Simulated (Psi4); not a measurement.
Cl2Hg (SMILES [Cl][Hg][Cl]), singlet, at a GFN2-xTB geometry (such geometries of metal compounds can be far from the true shape) (core potentials on Hg).

Psi4 was given this input:
```
memory 2 GB

molecule {
0 1
  Hg    0.00000000    0.00000000    0.00000000
  Cl    0.00000000    0.00000000    2.30126892
  Cl   -0.00000000   -0.00000000   -2.30126892
}

set basis def2-svp
set scf_type pk
set puream true
set d_convergence 1e-8
set dft_radial_points 99
set dft_spherical_points 590

energy('b3lyp5')
print_variables()
```

Q: Give the nuclear repulsion energy at the level B3LYP5/def2-SVP (Psi4).

A: 189.5939 Eh

Q: What total energy does B3LYP5/def2-SVP give?

A: -1073.5269 Eh

Q: Predict the number of basis functions from B3LYP5/def2-SVP.

A: 68

Q: Give the dipole moment at the level B3LYP5/def2-SVP.

A: 0.00 D
